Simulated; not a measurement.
Results of a calculation; reference values are marked as such.
Species: neutral xenon. Configuration: [Kr] 4d10 5p6 6s2 (not the ground configuration). Code: a radial shooting solver on a logarithmic mesh with Libxc functionals. Model: Dirac Kohn-Sham, PBE, spin-unpolarised, spherical densities, point nucleus.

Radial electron density D(r) = 4 pi r^2 rho(r):

r (bohr)  D(r) (e/bohr)
0.002343          8.758
0.003201          14.16
0.004373          22.14
0.005975          33.05
0.008097          46.01
0.01106           59.54
0.01511           69.25
0.02065           71.01
0.02798           65.72
0.03823           62.32
0.05222           71.99
0.07135           88.31
0.09669           87.44
0.1321            69.25
0.1805            68.35
0.2465            76.64
0.3341            52.45
0.4565            26.40
0.6236            29.32
0.852             24.10
1.164             10.35
1.577             5.307
2.155             3.480
2.944             1.490
4.022            0.7088
5.451            0.4336
7.447            0.1364
10.17           0.01681
13.9          0.0006241

D(r) has 4 maxima, at r = 0.0188, 0.0824, 0.237, 0.676 bohr, and minima at 0.0364, 0.155, 0.494 bohr, inside which lie 2.02, 11.17, 29.01 electrons.

The run behind this took 0.18 s of wall time on one thread (processor not recorded).
